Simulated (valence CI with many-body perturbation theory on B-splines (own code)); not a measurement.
Sg33+: E2, M1 decay

Level of theory: relativistic CI+MBPT: five valence electrons over a frozen Dirac-Fock core [Xe] 4f14, radial functions for each j: 7 s, 7 p, 8 d, 6 f, 4 g, 1 h, with the one-electron correlation potential Σ1 (screened to all orders), the two-electron term Σ2, the three-electron term Σ3, Breit, model QED; selected single and double excitations, second order for the rest (own B-spline code, finite nucleus).

No measured spectrum was set against this ion. As an estimate, large intervals hold to a few tenths of a per cent, small ones and those within an open d or f shell to about a per cent. The list stops below the first excitations out of the core. Only levels of the ground parity were solved; by the run's estimate the other parity begins above the list, which can be wrong where configurations are misplaced.

Lines 1 to 50 of 120 in falling wavelength, among levels below 920530 cm⁻¹, chosen from the decays that carry over 1 % of a level's rate. Wavelengths and rates use the calculated energies. Electric multipoles are in the length gauge, E1 and E2 with the static RPA response of the core. Weak lines are less certain than strong ones. Lines between different terms over intervals too small for the method are left out, as are lines whose strength nearly cancels. Branching is blank where the lifetime is uncertain.

Levels are named by their leading jj configuration (3d3/2^4 stands for four electrons in 3d with j = 3/2), which in mixed levels can hold well under half, so a name can repeat and another be missing. Letters in brackets count levels of one name in rising energy.

```
λ vac (nm)                        Upper                        Lower  Type   A (s⁻¹)  Branch %
      1438     (5d3/2^3 5d5/2^2) J=11/2  (5d3/2^3 5d5/2^2) J=7/2 [a]    E2  4.93e-07          
     991.8      (5d3/2^3 5d5/2^2) J=9/2     (5d3/2^3 5d5/2^2) J=11/2    M1  7.47e+00       2.4
     586.9      (5d3/2^3 5d5/2^2) J=9/2  (5d3/2^3 5d5/2^2) J=7/2 [a]    M1  4.26e+01      13.9
     469.9  (5d3/2^3 5d5/2^2) J=5/2 [b]  (5d3/2^3 5d5/2^2) J=3/2 [a]    M1  6.20e+01       1.3
     334.5      (5d3/2^3 5d5/2^2) J=1/2  (5d3/2^3 5d5/2^2) J=3/2 [a]    M1  5.00e+02      40.7
     288.9  (5d3/2^3 5d5/2^2) J=7/2 [b]  (5d3/2^3 5d5/2^2) J=7/2 [a]    M1  7.01e+01       1.8
     197.6  (5d3/2^3 5d5/2^2) J=3/2 [b]  (5d3/2^3 5d5/2^2) J=5/2 [b]    M1  1.97e+02       1.1
     192.0  (5d3/2^3 5d5/2^2) J=5/2 [b]  (5d3/2^3 5d5/2^2) J=5/2 [a]    M1  8.69e+02      17.5
     150.0  (5d3/2^2 5d5/2^3) J=3/2 [c]  (5d3/2^2 5d5/2^3) J=5/2 [c]    M1  1.12e+03       1.4
     139.1  (5d3/2^3 5d5/2^2) J=3/2 [b]  (5d3/2^3 5d5/2^2) J=3/2 [a]    M1  6.03e+02       3.3
     100.0  (5d3/2^2 5d5/2^3) J=5/2 [d]  (5d3/2^2 5d5/2^3) J=5/2 [b]    M1  1.87e+03       1.4
     97.40  (5d3/2^3 5d5/2^2) J=3/2 [b]  (5d3/2^3 5d5/2^2) J=5/2 [a]    M1  4.51e+02       2.5
     81.63  (5d3/2^2 5d5/2^3) J=5/2 [d]  (5d3/2^2 5d5/2^3) J=7/2 [a]    M1  1.81e+03       1.4
     67.53  (5d3/2^2 5d5/2^3) J=1/2 [a]  (5d3/2^3 5d5/2^2) J=3/2 [b]    M1  1.90e+04       6.2
     64.88  (5d3/2^2 5d5/2^3) J=3/2 [a]  (5d3/2^3 5d5/2^2) J=3/2 [b]    M1  9.61e+03       2.4
     64.22  (5d3/2^2 5d5/2^3) J=5/2 [b]  (5d3/2^3 5d5/2^2) J=3/2 [b]    M1  1.04e+04       4.5
     59.31       (5d3/2 5d5/2^4) J=11/2  (5d3/2^2 5d5/2^3) J=9/2 [c]    M1  3.84e+03       1.1
     56.30  (5d3/2^2 5d5/2^3) J=5/2 [c]  (5d3/2^3 5d5/2^2) J=3/2 [b]    M1  5.65e+04      20.1
     55.09  (5d3/2^2 5d5/2^3) J=9/2 [a]  (5d3/2^3 5d5/2^2) J=7/2 [b]    M1  2.24e+04      13.7
     54.40  (5d3/2^2 5d5/2^3) J=7/2 [a]  (5d3/2^3 5d5/2^2) J=5/2 [b]    M1  3.89e+04      15.9
     54.37  (5d3/2^2 5d5/2^3) J=5/2 [a]  (5d3/2^3 5d5/2^2) J=3/2 [a]    M1  1.07e+04       2.5
     53.32  (5d3/2^2 5d5/2^3) J=5/2 [a]  (5d3/2^3 5d5/2^2) J=7/2 [a]    M1  2.63e+04       6.2
     52.99    (5d3/2 5d5/2^4) J=3/2 [a]  (5d3/2^2 5d5/2^3) J=1/2 [b]    M1  1.02e+04       1.9
     52.61  (5d3/2^2 5d5/2^3) J=1/2 [a]      (5d3/2^3 5d5/2^2) J=1/2    M1  8.01e+04      26.3
     52.61  (5d3/2^3 5d5/2^2) J=5/2 [a]        (5d3/2^4 5d5/2) J=5/2    M1  2.14e+05     100.0
     52.18  (5d3/2^2 5d5/2^3) J=7/2 [a]      (5d3/2^3 5d5/2^2) J=9/2    M1  5.43e+04      22.2
     52.05  (5d3/2^2 5d5/2^3) J=1/2 [b]  (5d3/2^3 5d5/2^2) J=3/2 [b]    M1  7.24e+03       3.6
     50.99  (5d3/2^2 5d5/2^3) J=3/2 [a]      (5d3/2^3 5d5/2^2) J=1/2    M1  2.04e+04       5.0
     50.95     (5d3/2^2 5d5/2^3) J=11/2      (5d3/2^3 5d5/2^2) J=9/2    M1  2.40e+04      14.6
     50.87  (5d3/2^2 5d5/2^3) J=5/2 [b]  (5d3/2^3 5d5/2^2) J=7/2 [b]    M1  2.52e+04      11.0
     50.47    (5d3/2 5d5/2^4) J=7/2 [a]  (5d3/2^2 5d5/2^3) J=5/2 [c]    M1  4.11e+04       9.4
     50.23  (5d3/2^2 5d5/2^3) J=9/2 [a]      (5d3/2^3 5d5/2^2) J=9/2    M1  2.08e+03       1.3
     50.13    (5d3/2 5d5/2^4) J=5/2 [a]  (5d3/2^2 5d5/2^3) J=3/2 [a]    M1  4.77e+04       7.5
     49.89        (5d3/2 5d5/2^4) J=9/2  (5d3/2^2 5d5/2^3) J=7/2 [c]    M1  3.20e+04      10.2
     49.21    (5d3/2 5d5/2^4) J=3/2 [a]  (5d3/2^2 5d5/2^3) J=5/2 [c]    M1  4.35e+04       8.0
     48.87    (5d3/2 5d5/2^4) J=7/2 [a]  (5d3/2^2 5d5/2^3) J=9/2 [b]    M1  3.64e+04       8.3
     48.84  (5d3/2^2 5d5/2^3) J=3/2 [a]  (5d3/2^3 5d5/2^2) J=5/2 [b]    M1  7.04e+04      17.3
     48.47  (5d3/2^2 5d5/2^3) J=5/2 [b]  (5d3/2^3 5d5/2^2) J=5/2 [b]    M1  8.18e+04      35.6
     48.46     (5d3/2^2 5d5/2^3) J=11/2     (5d3/2^3 5d5/2^2) J=11/2    M1  1.40e+05      85.3
     47.92  (5d3/2^2 5d5/2^3) J=7/2 [a]  (5d3/2^3 5d5/2^2) J=7/2 [a]    M1  8.84e+04      36.2
     47.80  (5d3/2^2 5d5/2^3) J=9/2 [a]     (5d3/2^3 5d5/2^2) J=11/2    M1  5.40e+04      33.0
     47.20       (5d3/2 5d5/2^4) J=11/2  (5d3/2^2 5d5/2^3) J=9/2 [b]    M1  3.23e+04       9.4
     47.17  (5d3/2^2 5d5/2^3) J=9/2 [b]  (5d3/2^3 5d5/2^2) J=7/2 [b]    M1  2.39e+04       9.1
     46.57  (5d3/2^2 5d5/2^3) J=5/2 [a]  (5d3/2^3 5d5/2^2) J=5/2 [a]    M1  3.87e+05      91.0
     46.31  (5d3/2^2 5d5/2^3) J=7/2 [b]  (5d3/2^3 5d5/2^2) J=7/2 [b]    M1  2.77e+04      33.7
     46.27  (5d3/2^2 5d5/2^3) J=9/2 [a]  (5d3/2^3 5d5/2^2) J=7/2 [a]    M1  8.46e+04      51.6
     46.02  (5d3/2^3 5d5/2^2) J=7/2 [a]        (5d3/2^4 5d5/2) J=5/2    M1  1.01e+05      99.5
     45.77  (5d3/2^2 5d5/2^3) J=5/2 [c]  (5d3/2^3 5d5/2^2) J=7/2 [b]    M1  8.07e+04      28.7
     45.46  (5d3/2^2 5d5/2^3) J=1/2 [a]  (5d3/2^3 5d5/2^2) J=3/2 [a]    M1  2.06e+05      67.4
     45.45    (5d3/2 5d5/2^4) J=7/2 [a]  (5d3/2^2 5d5/2^3) J=5/2 [b]    M1  7.03e+04      16.0
```

Run time: the calculation behind this took 5.3 min of wall time on one thread of Arm Neoverse V1. The host was shared with other jobs.
